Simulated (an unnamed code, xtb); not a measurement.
# C5H5Cl3: 7 structures ranked

7 gas-phase structures of C5H5Cl3, from a drawn sample of its isomers (lower ones may exist). Each was relaxed with GFN2-xTB; where two conformers were screened, the lower at r2SCAN-D4/def2-SVP is listed:

A. `C#CCCC(Cl)(Cl)Cl`, a singlet
B. `C=C=CCC(Cl)(Cl)Cl`, a singlet
C. `CC#CCC(Cl)(Cl)Cl`, a singlet
D. `C=CC(=C)C(Cl)(Cl)Cl`, a singlet
E. `C=C=C(CCl)C(Cl)Cl`, a singlet
F. `ClC(Cl)(Cl)C1=CCC1`, a singlet
G. `C[C@@H]1C(Cl)=CC1(Cl)Cl`, a singlet

**Question.** Which do you expect lowest at r2SCAN-D4/def2-SVP, and how would the others follow?

**Answer.** Calculated order at r2SCAN-D4/def2-SVP: G (0.0), D (9.1), F (10.5), E (13.3), B (16.2), C (16.8), A (21.0) kcal/mol. Less than 1 kcal/mol parts B and C, so the order within that pair means little.

Energies above the lowest of each column, in kcal/mol; the last columns are at B3LYP/def2-SVP geometries and were run for some of them only (a dash: not run or not comparable):

| structure | GFN2-xTB | HF/STO-3G | r2SCAN-D4/def2-SVP | B3LYP/def2-SVP | CCSD(T)/def2-SVP + ΔMP2/def2-TZVPP |
| --- | --- | --- | --- | --- | --- |
| G | 0.0 | 0.0 | 0.0 | 0.0 | 0.0 |
| D | 16.0 | 32.9 | 9.1 | 7.0 | 6.0 |
| F | 7.6 | 11.6 | 10.5 | 10.1 | 10.6 |
| E | 20.6 | 27.7 | 13.3 | 9.0 | 10.2 |
| B | 22.1 | 37.6 | 16.2 | 12.9 | – |
| C | 13.9 | 20.7 | 16.8 | 12.5 | – |
| A | 20.5 | 26.2 | 21.0 | – | – |

Every level run on G puts it lowest or level with the lowest. CCSD(T)/def2-SVP + ΔMP2/def2-TZVPP orders those it was run on as G (0.0), D (6.0), E (10.2), F (10.6) kcal/mol. Less than 1 kcal/mol parts E and F, so the order within that pair means little. Flexible structures stand in one conformer each, not always the lowest. Frequencies (GFN2-xTB) were run for D, E, F, G alone. ΔMP2 is the change of the MP2 energy from the smaller to the larger basis.

Over these structures GFN2-xTB departs from r2SCAN-D4/def2-SVP by 4.1 kcal/mol on average once a common shift is removed. The r2SCAN-D4/def2-SVP energy: about 3.3 s on a shared host (unnamed code).

Hardware used for the timed runs behind this: 4 threads of Arm Neoverse V1. The machines were shared with other jobs. The unnamed code was a development build.
